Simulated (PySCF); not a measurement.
# Core-level binding energies of B(SMe2)H3

B(SMe2)H3, C2H9BS.
Geometry (PBE0-D3(BJ)/def2-SVP, Å), atoms numbered from 1 in this order:
```
atom  x, y, z in Å
B1     0.4777    0.7197   -1.5087
S2     0.3929    0.5947    0.4253
C3     0.9461   -1.0820    0.7680
C4    -1.3648    0.4311    0.7675
H5     0.3987   -1.7887    0.1286
H6     0.8096   -1.3153    1.8328
H7     2.0140   -1.1167    0.5155
H8    -1.7944   -0.3521    0.1272
H9    -1.5239    0.2097    1.8317
H10   -1.8246    1.3964    0.5180
H11    1.6781    0.6888   -1.7269
H12   -0.0298    1.8074   -1.7322
H13   -0.1488   -0.2451   -1.9248
```

The calculation used PySCF 2.14.0, delta-SCF UKS SCAN, pcX-2 on the ionised atom, pcseg-1 elsewhere, spin-free X2C. Each binding energy is the total energy of the core-ionised species, with the hole localised on one atom, minus that of the ground state; both are solved self-consistently, so orbital relaxation is included.

Give the core binding energies atom by atom.

```tsv
atom(s)	environment	level	binding energy (eV)	count
B1	boron bonded to S and 3 H	B 1s	193.69	1
C3/C4	carbon bonded to S and 3 H	C 1s	291.83	2
S2	sulfur bonded to B and 2 C	S 1s	2478.61	1
```

Which effective nuclear charge Zeff reproduces each element's mean 1s value in the hydrogen-like formula E = 13.606 eV × Zeff²?

B (Z = 5): mean 193.7 eV, Zeff = 3.77, Z − Zeff = 1.23; C (Z = 6): mean 291.8 eV, Zeff = 4.63, Z − Zeff = 1.37; S (Z = 16): mean 2478.6 eV, Zeff = 13.50, Z − Zeff = 2.50. Means run over the listed sites, weighted by atom count.

Give the binding energy of C 1s of C3/C4 in hartree and in kJ/mol.

291.83 eV = 10.7246 Eh = 28157 kJ/mol.

The first atom of each set that the bonding makes equivalent was ionised and stands for the set. Not every level is listed. Isolated species at its PBE0-D3(BJ)/def2-SVP geometry, gas phase.

The run took 52 s on AMD EPYC, one thread, no GPU (shared host), and the process peaked at 0.46 GiB of memory.
